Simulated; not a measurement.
Relaxation path of [B3H5N3]+ (multiplicity 3). Calculation: PBE0/def2-TZVP, unrestricted.

```xyz
11

B     -0.4496     1.3268    -0.1175
N     -1.4952     0.5512     0.0977
B     -1.0031    -0.8118     0.1877
N      0.3841    -1.0733     0.1196
B      1.3563    -0.0620    -0.1216
N      0.8584     1.3014    -0.2450
H     -2.5104     0.7136     0.1405
H     -1.8264    -1.6783     0.3844
H      0.6681    -2.0319     0.1617
H      2.4723    -0.3058    -0.2228
H      1.5455     2.0699    -0.3849
```
Charge +1, spin multiplicity 3.

Energy above the end point at the optimiser's evaluations (trial steps that it rejected included):

(evaluation, kcal/mol): (1, 40.01); (2, 16.05); (3, 5.65); (4, 7.04); (5, 2.67); (6, 0.65); (7, 7.95); (8, 0.22); (9, 0.12); (10, 0.05); (11, 0.02); (12, 0.01); (13, 0.00); (14, 0.00); (15, 0.01); (16, 0.00); (17, 0.00); (18, 0.00)

Distances along the way (Å):

```json
[
 {"evaluation": "1", "B1–N6": "1.31", "B1–N2": "1.32", "B3–N4": "1.41"},
 {"evaluation": "4", "B1–N6": "1.47", "B1–N2": "1.42", "B3–N4": "1.45"},
 {"evaluation": "7", "B1–N6": "1.62", "B1–N2": "1.32", "B3–N4": "1.48"},
 {"evaluation": "11", "B1–N6": "1.51", "B1–N2": "1.38", "B3–N4": "1.46"},
 {"evaluation": "14", "B1–N6": "1.51", "B1–N2": "1.38", "B3–N4": "1.47"},
 {"evaluation": "18", "B1–N6": "1.51", "B1–N2": "1.38", "B3–N4": "1.47"}
]
```

Outcome: the intended bonds are there; minimum (Cs). At this level the state lies 74.7 kcal/mol above the end found at multiplicity 1. <S²> = 2.01.
